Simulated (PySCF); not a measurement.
In(H)3(PH3) (H₆InP), SMILES P.[InH3] (of its parts, which are bonded in the computed structure), neutral, multiplicity 1. The structure is a stationary point at B3LYP-D3(BJ)/def2-TZVP. The def2 effective core potentials stand for the cores of In; spin–orbit coupling is left out.

All values below come from PySCF with B3LYP-D3(BJ)/def2-TZVP.

Harmonic wavenumbers (cm⁻¹): 87, 143, 180, 180, 403, 403, 597, 597, 597, 1000, 1130, 1130, 1759, 1759, 1774, 2439, 2455, 2455. Rotational constants (GHz): 37.22, 2.189, 2.189; symmetry number 3.

Question: Work out the zero-point energy and the ideal-gas rigid-rotor harmonic-oscillator thermochemistry at 298.15 K and 1 atm.

Answer: ZPE = ½ Σ hcν = ½ × 19087 cm⁻¹ = 114.16 kJ/mol. H − E(el) = 134.02 kJ/mol. Entropy in J/(mol K): translation 171.39, rotation 95.48, vibration 61.30, total 328.17. G − E(el) = 36.18 kJ/mol. Cp = 94.46 J/(mol K). Modes under 150 cm⁻¹ make the vibrational entropy uncertain.
